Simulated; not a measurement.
The radon ion Rn4+, configuration [Hg] 6p2.

Calculated with a radial shooting solver on a logarithmic mesh with Libxc functionals: Dirac Kohn-Sham, exchange-only LDA, spin-unpolarised, spherical densities, finite nucleus; open shells fill j = l - 1/2 first; Fermi nuclear charge, rms radius 5.6915 fm.

Energy parts (hartree):
total: -23587.2725
kinetic: 27941.2793
electron-nucleus: -59986.8147
Hartree: 8859.7880
exchange: -401.5250

Orbitals (lengths in bohr, moments of r in powers of bohr; <r^-3> diverges for s and p1/2; r(max) is where P^2 peaks):
orbital  occ.  eigenvalue (hartree)      <r^2>    r(max)  <r^-3>  small-component weight
1s1/2       2             -3613.204  0.0003158  0.009134       -                1.09e-01
2s1/2       2             -658.6456   0.004703   0.05370       -                2.53e-02
2p1/2       2             -634.3159   0.003280   0.03890       -                2.55e-02
2p3/2       4             -533.3469   0.004454   0.04709   27690                2.21e-02
3s1/2       2             -162.6205    0.03043    0.1512       -                8.59e-03
3p1/2       2             -151.4672    0.02750    0.1404       -                8.55e-03
3p3/2       4             -128.6365    0.03374    0.1569    6666                7.56e-03
3d3/2       4             -110.3182    0.02555    0.1212    1178                7.45e-03
3d5/2       6             -105.5338    0.02723    0.1257   940.1                7.19e-03
4s1/2       2             -39.86471     0.1439    0.3382       -                3.03e-03
4p1/2       2             -34.93381     0.1447    0.3348       -                2.93e-03
4p3/2       4             -29.18562     0.1745    0.3677    1688                2.55e-03
4d3/2       4             -21.15118     0.1779    0.3570   274.8                2.34e-03
4d5/2       6             -20.07991     0.1878    0.3668   213.8                2.25e-03
4f5/2       6              -9.58022     0.1938    0.3182   49.68                1.90e-03
4f7/2       8              -9.32131     0.1993    0.3226   46.85                1.86e-03
5s1/2       2              -8.87050     0.6619    0.7203       -                8.89e-04
5p1/2       2              -7.07424     0.7385    0.7480       -                8.00e-04
5p3/2       4              -5.86092     0.9001    0.8223   353.1                6.74e-04
5d3/2       4              -3.27493      1.260    0.9199   43.31                4.88e-04
5d5/2       6              -3.10951      1.342    0.9470   33.10                4.61e-04
6s1/2       2              -2.19971      3.432     1.609       -                1.95e-04
6p1/2       2              -1.72291      4.319     1.782       -                1.56e-04
6p3/2       0              -1.53143      5.207     1.969   56.11                1.31e-04

The highest occupied level is 6p1/2 at -46.883 eV. The density falls to 0.001 e/bohr^3 at r = 3.46 bohr. Summed over all electrons, <r^2> = 41.42 bohr^2, which gives a Langevin (diamagnetic) susceptibility term of -32.8 x 10^-6 cm^3/mol. For comparison, the ionisation energy in NIST's Atomic Spectra Database is 53 eV (theoretical). In exact Kohn-Sham theory the highest level is minus the ionisation energy, but local and semilocal functionals leave it too shallow, through self-interaction and a potential that decays too fast; potentials with the right tail come closer. The electron density at the nucleus is 3.744e+06 e/bohr^3.

Beside tabulated values, note that spin-unpolarised runs miss the spin-polarisation part of the exchange energy of open shells.

Run time: the run behind this took 0.17 s (wall time) on one thread (processor not recorded).
